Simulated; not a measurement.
Reaction (substitution at a C–Ga bond): `F[CH2][GaH][SnH3]` + `[CH3][GaH][NH2]` → `[CH3][GaH][NH]CF` + `[GaH2][SnH3]`

Isolated molecules relaxed with PBE0-D4/def2-TZVP; ΔE leaves out vibrations. CBS: MP2 limit from def2 TZ/QZ plus the TZ coupled-cluster correction, frozen cores. DFT in def2-TZVPP. Elements past krypton have def2 core potentials. For Ga, Sn outer-core shells are correlated without core-valence functions, which leaves a few kJ/mol of doubt a bond. Scalar relativity is left out up to krypton. Each species was taken in one conformer, which may not be the lowest.

```json
{"level": "PBE-D4", "ΔE (eV)": "0.05"}
{"level": "CCSD(T)/def2-TZVPP", "ΔE (eV)": "0.04"}
{"level": "MP2/def2-QZVPP", "ΔE (eV)": "0.11"}
{"level": "SCS-MP2/def2-QZVPP", "ΔE (eV)": "0.08"}
```

(1) What does CCSD(T)/CBS give? (Estimate.)

Largest T1 diagnostic among the species: 0.014.

Results:

(1) The program gave: +0.11 eV. The listed levels differ from it by -0.06, -0.07, 0.00, -0.03 eV.

In def2-TZVPP, CCSD(T) changes the Hartree–Fock value by +0.10 eV (the triples alone add +0.00 eV) and MP2 changes it by +0.12 eV.

CCSD(T)/CBS has its own doubt, a few kJ/mol and more with outer-core shells, so smaller differences from it don't rank the levels.

Wall times of runs on species here (7 to 12 atoms): PBE-D4/def2-TZVPP single point (4 runs), 1.9 to 4.9 s each; CCSD(T)/def2-TZVPP single point (4 runs), 48 s to 6.5 min each. They ran on 2 to 4 threads of Arm Neoverse V1 or Arm Neoverse V2 (where recorded). Some hosts were shared, and the program was a development build.
